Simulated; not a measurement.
Stretching the Si3–H4 bond in H4SiSn (SMILES [SiH3][SnH]) (multiplicity 1 held, fragments rigid). Energies count from the point at 1.489 Å.
Geometry at that point (charge 0, multiplicity 1):
```xyz
6

Sn     0.022     0.540     0.434
H     -0.413     1.519    -0.988
Si    -0.038    -1.602    -1.159
H      0.940    -1.446    -2.270
H     -1.388    -1.753    -1.768
H      0.280    -2.878    -0.465
```

Restricted levels (R-, RO-) in cc, def2 and unpolarised 6-31G sets keep to the state of the molecule at rest. Unrestricted levels (U-) break spin symmetry where that is lower. Active spaces are followed from a long bond inwards. Curves can end on different states.

Frozen-core correlation. Filled d and f shells under p-block atoms count as core.

Programs: an electronic-structure code with Gaussian orbitals. Each number belongs to the level named beside it. In def2 rows elements past Kr take small-core potentials, without spin–orbit coupling.

| level | energy at R = 4.764 Å (eV) |
|---|---|
| R-HF/def2-SVP | 6.932 |
| U-HF/def2-SVP | 2.890 |
| U-MP2/def2-SVP | … |
| R-CCSD/def2-SVP | 4.031 |
| U-CCSD/def2-SVP | 3.575 |
| U-CCSD(T)/def2-SVP | 3.563 |
| FIC-NEVPT4(SD) on CASSCF(2,2)/def2-SVP | 3.601 |
| FIC-MRCISD on CASSCF(2,2)/def2-SVP | 3.631 |
| FIC-MRCISD+Q on CASSCF(2,2)/def2-SVP | 3.623 |

At this long bond R-CCSD ends too high (4.031 eV, against 3.623 eV from FIC-MRCISD+Q), which is a failure of coupled cluster on a closed-shell reference and not the bond's true energy.

### Question
Complete the blanks.

### Answer

- U-MP2/def2-SVP, energy at R = 4.764 Å (eV): 3.465

Doubts at one or more of the structures used: a restricted determinant that unrestricted orbitals would lower (R-HF/def2-SVP, R-CCSD/def2-SVP); a spin-contaminated determinant (U-HF/def2-SVP, U-MP2/def2-SVP, U-CCSD/def2-SVP, U-CCSD(T)/def2-SVP); other coupled-cluster roots lie near (R-CCSD/def2-SVP); T1 above 0.05 (R-CCSD/def2-SVP, U-CCSD/def2-SVP, U-CCSD(T)/def2-SVP).
